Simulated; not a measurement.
Consider the redistribution: `C[N](C)[In]([OH])[F]` + `[F][GaH][SH]` → `C[N](C)[In]([F])[SH]` + `[OH][GaH][F]`.

Program: an electronic-structure code. Geometries: PBE0-D4/def2-TZVP. ΔE: electronic, gas phase. CBS: MP2 limit from def2 TZ/QZ plus the TZ coupled-cluster correction, frozen cores. DFT in def2-TZVPP. def2 core potentials past Kr. For Ga, In outer-core shells are correlated without core-valence functions, which leaves a few kJ/mol of doubt a bond. Scalar relativity is left out up to krypton. One conformer a species, not always the lowest.

```tsv
level	ΔE (kJ/mol)
PBE0	-32.1
SCS-MP2/def2-TZVPP	-37.4
HF/def2-QZVPP	-39.1
SCS-MP2/def2-QZVPP	-35.5
```

**Question.** What does CCSD(T)/CBS give? (Estimate.)

**Answer.** The program gave: -32.1 kJ/mol. The listed levels differ from it by 0.0, -5.3, -7.0, -3.4 kJ/mol.

Largest T1 diagnostic among the species: 0.016.

From PBE to PBE0 (25 % exact exchange), in def2-TZVPP and without D4, ΔE moves by −3.9 kJ/mol.

CCSD(T)/CBS has its own doubt, a few kJ/mol and more with outer-core shells, so smaller differences from it don't rank the levels.

Wall times of runs on species here: PBE0-D4/def2-TZVP vibrational analysis (2 runs), 46 to 77 s each. They ran on 2 threads (processor not recorded). Development build of the program.
